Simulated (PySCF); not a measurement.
**Radial density of Am²⁺ (americium, charge +2)**

r2SCAN, [Rn] 5f6 7s1, high-spin 8F determinant (an excited configuration). Computed with PySCF 2.14 in cc-pVDZ-X2C (9s8p6d4f1g, 100 functions), with the spin-free X2C one-electron Hamiltonian (Gaussian nucleus).

| r (bohr) | 4πr²ρ (e/bohr) | 4πr²(ρα − ρβ) |
| --- | --- | --- |
| 0.0110 | 133.9 | 0.0017 |
| 0.0185 | 123.1 | 0.0030 |
| 0.0311 | 174.8 | 0.0095 |
| 0.0524 | 170.4 | 0.0094 |
| 0.0881 | 162.0 | 0.1388 |
| 0.148 | 150.3 | 0.8061 |
| 0.249 | 128.3 | 1.3441 |
| 0.419 | 70.24 | 0.0373 |
| 0.705 | 40.65 | 3.9685 |
| 1.19 | 16.61 | 5.0359 |
| 1.99 | 5.201 | 1.2808 |
| 3.35 | 0.5725 | 0.3992 |
| 5.64 | 0.05632 | 0.0560 |
| 9.49 | 0.0005251 | 0.0005 |

Densities and radii are taken from the X2C orbitals without a picture-change correction, which distorts them close to the nucleus.

⟨L²⟩ = 13.26 against 12 for a pure F term, so this real determinant mixes terms. Spin-orbit coupling, absent here, splits the open shell strongly.
